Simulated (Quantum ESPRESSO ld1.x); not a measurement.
ld1.x (Quantum ESPRESSO 7.5) input

```
 &input
    zed=50.0,
    iswitch=1,
    rel=1,
    lsd=1,
    dft='PW',
    config='[Kr] 4d10 5s2 5p2 5p0.5',
    verbosity='high',
    prefix='ld1',
    max_out_wfc=37,
    file_charge='ld1.rho',
 /
```

Output:

```
     Program LD1 v.7.5 starts

     --------------------------- All-electron run ----------------------------

     scalar relativistic calculation

     atomic number is 50.00
     dft =PW   lsd =1 sic =0 latt =0  beta=0.20 tr2=1.0E-14
     Exchange-correlation= PW
                           (   1   4   0   0   0   0   0)
     mesh =2065 r(mesh) =  99.48203 a.u. xmin = -8.00 dx = 0.00800
     1 Ry =  13.60569312 eV, c = 137.03599908

     n l     nl                  e(Ry)          e(Ha)          e(eV)
     1 0     1S 1( 1.00)   -2129.755825615   -1064.877912808 -28976.8041902
     2 0     2S 1( 1.00)    -321.375073138    -160.687536569  -4372.5306225
     2 1     2P 1( 3.00)    -288.650227286    -144.325113643  -3927.2864123
     3 0     3S 1( 1.00)     -61.779687922     -30.889843961   -840.5554751
     3 1     3P 1( 3.00)     -51.084938089     -25.542469045   -695.0459909
     4 0     4S 1( 1.00)      -9.579389124      -4.789694562   -130.3342287
     4 1     4P 1( 3.00)      -6.338761335      -3.169380668    -86.2432415
     3 2     3D 1( 5.00)     -34.570334011     -17.285167005   -470.3533557
     4 2     4D 1( 5.00)      -1.662761213      -0.831380607    -22.6230188
     5 0     5S 1( 1.00)      -0.586335773      -0.293167886     -7.9775046
     5 1     5P 1( 2.00)      -0.098752616      -0.049376308     -1.3435978
     5 1     5P 2( 0.50)      -0.050342031      -0.025171016     -0.6849382
     1 0     1S 2( 1.00)   -2129.754134007   -1064.877067004 -28976.7811747
     2 0     2S 2( 1.00)    -321.374410009    -160.687205004  -4372.5216002
     2 1     2P 2( 3.00)    -288.649048003    -144.324524001  -3927.2703674
     3 0     3S 2( 1.00)     -61.778268067     -30.889134033   -840.5361570
     3 1     3P 2( 3.00)     -51.083386424     -25.541693212   -695.0248794
     4 0     4S 2( 1.00)      -9.576377207      -4.788188603   -130.2932495
     4 1     4P 2( 3.00)      -6.335196052      -3.167598026    -86.1947334
     3 2     3D 2( 5.00)     -34.568934266     -17.284467133   -470.3343112
     4 2     4D 2( 5.00)      -1.654132034      -0.827066017    -22.5056128
     5 0     5S 2( 1.00)      -0.537450208      -0.268725104     -7.3123826

     final scf error:  3.0E-15 reached in  33 iterations

     Etot =  -12343.841695 Ry,   -6171.920848 Ha, -167946.522062 eV
     Total magnetization:    1.50 Bohr mag.

     Ekin =   12884.693144 Ry,    6442.346572 Ha,  175305.180905 eV
     Encl =  -29872.421186 Ry,  -14936.210593 Ha, -406434.995492 eV
     Eh   =    4962.837942 Ry,    2481.418971 Ha,   67522.850060 eV
     Exc  =    -318.951596 Ry,    -159.475798 Ha,   -4339.557535 eV

     normalization and overlap integrals

     s(1S/1S) =  1.000000  <r> =   0.0291  <r2> =    0.0011  r(max) =   0.0188
     s(1S/2S) = -0.013200
     s(1S/3S) = -0.005518
     s(1S/4S) = -0.002468
     s(1S/5S) = -0.000777
     s(2S/2S) =  1.000000  <r> =   0.1256  <r2> =    0.0186  r(max) =   0.1065
     s(2S/3S) = -0.003385
     s(2S/4S) = -0.001458
     s(2S/5S) = -0.000456
     s(2P/2P) =  1.000000  <r> =   0.1096  <r2> =    0.0147  r(max) =   0.0851
     s(2P/3P) = -0.002766
     s(2P/4P) = -0.001106
     s(2P/5P) = -0.000252
     s(3S/3S) =  1.000000  <r> =   0.3399  <r2> =    0.1321  r(max) =   0.3085
     s(3S/4S) = -0.000975
     s(3S/5S) = -0.000298
     s(3P/3P) =  1.000000  <r> =   0.3381  <r2> =    0.1327  r(max) =   0.3012
     s(3P/4P) = -0.000818
     s(3P/5P) = -0.000182
     s(4S/4S) =  1.000000  <r> =   0.8184  <r2> =    0.7584  r(max) =   0.7438
     s(4S/5S) = -0.000185
     s(4P/4P) =  1.000000  <r> =   0.8860  <r2> =    0.8981  r(max) =   0.7866
     s(4P/5P) = -0.000112
     s(3D/3D) =  1.000000  <r> =   0.3148  <r2> =    0.1177  r(max) =   0.2506
     s(3D/4D) = -0.000524
     s(4D/4D) =  1.000000  <r> =   1.1037  <r2> =    1.4534  r(max) =   0.8869
     s(5S/5S) =  1.000000  <r> =   2.4233  <r2> =    6.7420  r(max) =   2.0218
     s(5P/5P) =  1.000000  <r> =   3.4455  <r2> =   14.2007  r(max) =   2.6116
     s(5P/5P) =  1.000000  <r> =   3.6040  <r2> =   15.8828  r(max) =   2.6116
     s(5P/2P) = -0.000246
     s(5P/3P) = -0.000178
     s(5P/4P) = -0.000109
     s(1S/1S) =  1.000000  <r> =   0.0291  <r2> =    0.0011  r(max) =   0.0188
     s(1S/2S) = -0.013200
     s(1S/3S) = -0.005518
     s(1S/4S) = -0.002468
     s(1S/5S) = -0.000785
     s(2S/2S) =  1.000000  <r> =   0.1256  <r2> =    0.0186  r(max) =   0.1065
     s(2S/3S) = -0.003385
     s(2S/4S) = -0.001458
     s(2S/5S) = -0.000461
     s(2P/2P) =  1.000000  <r> =   0.1096  <r2> =    0.0147  r(max) =   0.0851
     s(2P/3P) = -0.002766
     s(2P/4P) = -0.001106
     s(3S/3S) =  1.000000  <r> =   0.3399  <r2> =    0.1321  r(max) =   0.3085
     s(3S/4S) = -0.000975
     s(3S/5S) = -0.000301
     s(3P/3P) =  1.000000  <r> =   0.3381  <r2> =    0.1327  r(max) =   0.3012
     s(3P/4P) = -0.000818
     s(4S/4S) =  1.000000  <r> =   0.8183  <r2> =    0.7582  r(max) =   0.7438
     s(4S/5S) = -0.000187
     s(4P/4P) =  1.000000  <r> =   0.8856  <r2> =    0.8972  r(max) =   0.7866
     s(3D/3D) =  1.000000  <r> =   0.3148  <r2> =    0.1177  r(max) =   0.2506
     s(3D/4D) = -0.000525
     s(4D/4D) =  1.000000  <r> =   1.0996  <r2> =    1.4403  r(max) =   0.8869
     s(5S/5S) =  1.000000  <r> =   2.4155  <r2> =    6.7152  r(max) =   2.0057

     ------------------------ End of All-electron run ------------------------
```

Run on one thread of a shared host, so times are rough (Intel(R) Xeon(R) Processor @ 2.60GHz): 0.8 s of CPU time, 0.83 s wall, 33 iterations on 2065 mesh points.
